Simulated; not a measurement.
`C=[N][AlH][SiH2]Br` + H₂ → `C=[N][AlH][SiH3]` + HBr at 600 K and 1 bar (hydrogenolysis of the Si–Br bond).

Program: an electronic-structure code. Geometries: PBE0-D4/def2-TZVP. ΔE: electronic, gas phase. CCSD(T)/CBS is the MP2 limit (def2-TZVPP, def2-QZVPP) plus CCSD(T) − MP2 in def2-TZVPP, frozen cores. This one scheme is used for every species. For Br outer-core shells are correlated without core-valence functions, which leaves a few kJ/mol of doubt a bond. Scalar relativity is left out up to krypton. One conformer a species, not always the lowest.

| species | CCSD(T)/CBS energy (Eh) | H − E (kJ/mol) | S (J/(mol·K)) |
| --- | --- | --- | --- |
| `C=[N][AlH][SiH2]Br` | -3200.20880 | 214.4 | 500.2 |
| H₂ | -1.17544 | 43.9 | 150.8 |
| `C=[N][AlH][SiH3]` | -627.43666 | 223.9 | 450.4 |
| HBr | -2573.91920 | 33.5 | 219.1 |

H − E and S are ideal-gas, rigid-rotor, harmonic terms from PBE0-D4/def2-TZVP, for one conformer and one mirror image of each species. For small species the MP2-based limit differs from directly extrapolated CCSD(T) by up to some mEh (0.8 for H₂); such offsets cancel only in part. 1 Eh = 2625.50 kJ/mol, R = 8.31446 J/(mol·K).

Problem. By hand: ΔE, ΔH, ΔS and ΔG.

Solution. ΔE = (-627.43666) + (-2573.91920) − (-3200.20880) − (-1.17544) = 0.02838 Eh = 74.5 kJ/mol. Δ(H − E) = 223.9 + 33.5 − 214.4 − 43.9 = -0.9, so ΔH = 73.6 kJ/mol. ΔS = 450.4 + 219.1 − 500.2 − 150.8 = 18.5 J/(mol·K). ΔG = 73.6 − 600 × (18.5)/1000 = 62.5 kJ/mol.

Problem. By hand: the equilibrium constant, and the temperature at which ΔG would vanish if ΔH and ΔS stayed fixed.

Solution. log₁₀ K = −ΔG/(RT ln 10) = -5.4. ΔG = 0 at ΔH/ΔS = 3978 K, far beyond where these terms or the molecules hold.

ΔH outweighs TΔS. A doubt of 5 kJ/mol in ΔE shifts log₁₀ K by 0.4 here. Other conformers and mirror images would add mixing entropy, several J/(mol·K) or more a flexible species. Modes under 60 cm⁻¹, often nearly free rotors, make the harmonic entropy too high. These are equilibria of isolated gas molecules and say nothing of rates. Largest T1 diagnostic: 0.015 (customary marks: 0.02 for closed shells, 0.045 for open ones).

Wall times of runs on species here (2 to 10 atoms): PBE0-D4/def2-TZVPP single point (4 runs), 0.05 to 4.8 s each on 2 to 4 threads; CCSD(T)/def2-QZVPP single point (2 runs), 0.15 to 6.5 s each on 2 threads; CCSD(T)/def2-TZVPP single point (4 runs), 0.1 s to 4.2 min each on 2 to 4 threads; MP2/def2-QZVPP single point (2 runs), 20 to 31 s each on 2 to 4 threads; PBE0-D4/def2-TZVP relaxation (4 runs), 0.15 s to 3.9 min each on 2 to 4 threads; PBE0-D4/def2-TZVP vibrational analysis (4 runs), 0.15 s to 3.6 min each on 2 to 4 threads. They ran on AMD EPYC 7R13 or Intel Xeon 6975P-C (where recorded). Some hosts were shared, so the times are rough. The program was a development build.
